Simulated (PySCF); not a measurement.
CH5AsGa, charge +1, singlet, at a GFN2-xTB geometry (such geometries of metal compounds can be far from the true shape).

Input for PySCF:
```python
from pyscf import gto, scf, dft

mol = gto.M(
    atom='''
Ga   -0.264802    0.699186   -0.520613
C    -0.835439    2.300768   -1.715439
H    -1.707112    2.797559   -1.276791
H    -1.092309    1.940710   -2.717274
H    -0.011525    3.018750   -1.790986
As    0.517462   -1.220068    0.918345
H    -0.398451   -2.089472    0.084190
H    -0.645368   -0.884676    1.827087
''',
    basis='pcseg-1',
    charge=1,
    spin=0,
    verbose=4,
)

mf = dft.UKS(mol)
mf.xc = 'camb3lyp'
mf = mf.density_fit(auxbasis='def2-universal-jkfit')
mf.kernel()
```

What does this run give for the HOMO-LUMO gap, nuclear repulsion energy?


```yaml
HOMO-LUMO gap: 7.95 eV
nuclear_repulsion_energy: 359.8827 Eh
```

Roughly what does it cost on one core?

roughly 19 core-seconds.
